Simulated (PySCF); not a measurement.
Series: strange bonding at carbon and silicon. Isolated molecules, 0 K electronic values unless said otherwise. Each species was relaxed from one start; no search for lower structures was made at this level. Strings in code marks are SMILES.

Level of theory: B3LYP-D3(BJ)/def2-SVP in PySCF. All candidates: neutral, multiplicity 1. B3LYP has the VWN-RPA correlation part, as in Gaussian. Delta-SCF ions had no search for a lower state. Excitations are Tamm–Dancoff values on a coarser integration grid. The basis has no diffuse functions, so Rydberg states are missing or too high.

```yaml
T1 excitation (TDA): 4.70 eV
S1 excitation (TDA): 7.86 eV
vertical ionisation energy (Delta-SCF): 9.62 eV
```

Problem. Name which member has these values.
A) disilyne with silyl groups `[SiH3][Si]#[Si][SiH3]`
B) [1.1.1]propellane `C1C23CC12C3`
C) twistane `C1CC2CC3CCC2CC13`
D) pentasila[1.1.1]propellane `[SiH2]1[Si]23[SiH2][Si]12[SiH2]3`

Solution. B, [1.1.1]propellane `C1C23CC12C3`. The others give disilyne with silyl groups `[SiH3][Si]#[Si][SiH3]`: 2.00 eV, 2.67 eV, 7.93 eV (it relaxed to a folded form in which each silyl group leans over the central Si–Si bond towards the far silicon, not to a trans-bent disilyne); pentasila[1.1.1]propellane `[SiH2]1[Si]23[SiH2][Si]12[SiH2]3`: 2.49 eV, 3.45 eV, 8.67 eV; twistane `C1CC2CC3CCC2CC13`: 7.44 eV, 7.60 eV, 9.22 eV
